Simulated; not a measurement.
The lead ion Pb60+, 22 electrons, occupied as [Ne] 3s2 3p5.75 3d4 4s0.25 (fractional occupations, a model configuration).

Calculated with a radial shooting solver on a logarithmic mesh with Libxc functionals: Dirac Kohn-Sham, OLYP, spin-unpolarised, spherical densities, finite nucleus; open shells fill j = l - 1/2 first; Fermi nuclear charge, rms radius 5.5012 fm.

Energy parts (eV):
part                       energy
total                  -471299.93
kinetic                 561865.35
electron-nucleus      -1087349.97
Hartree                  60548.64
exchange-correlation     -6363.95

Orbitals (lengths in bohr, moments of r in powers of bohr; r(90%) holds 90 % of the orbital's charge):
| orbital | occ. | eigenvalue (eV) | <r^4> | r(90%) |
|---|---|---|---|---|
| 1s1/2 | 2 | -92205.99 | 3.539e-07 | 0.0294 |
| 2s1/2 | 2 | -19907.49 | 0.00004923 | 0.104 |
| 2p1/2 | 2 | -19325.80 | 0.00002890 | 0.0911 |
| 2p3/2 | 4 | -17112.14 | 0.00004617 | 0.103 |
| 3s1/2 | 2 | -7525.960 | 0.001477 | 0.243 |
| 3p1/2 | 2 | -7289.307 | 0.001242 | 0.234 |
| 3p3/2 | 3.75 | -6734.201 | 0.001694 | 0.252 |
| 3d3/2 | 4 | -6387.283 | 0.001021 | 0.224 |
| 3d5/2 | 0 | -6263.171 | 0.001119 | 0.229 |
| 4s1/2 | 0.25 | -3875.636 | 0.01821 | 0.451 |
| 4p1/2 | 0 | -3772.125 | 0.01719 | 0.446 |
| 4p3/2 | 0 | -3566.758 | 0.02160 | 0.471 |
| 4d3/2 | 0 | -3419.377 | 0.01800 | 0.453 |
| 4d5/2 | 0 | -3372.285 | 0.01916 | 0.460 |
| 4f5/2 | 0 | -3230.860 | 0.01145 | 0.408 |
| 4f7/2 | 0 | -3213.510 | 0.01179 | 0.411 |
| 5s1/2 | 0 | -2380.709 | 0.1258 | 0.725 |

The highest occupied level is 4s1/2 at -3875.6 eV. The configuration is held as typed, so some empty levels lie below it. The density falls to 0.001 e/bohr^3 at r = 0.68 bohr. The electron density at the nucleus is 2.728e+06 e/bohr^3.

Run time: the calculation behind this took 0.06 s of wall time on one thread (processor not recorded).
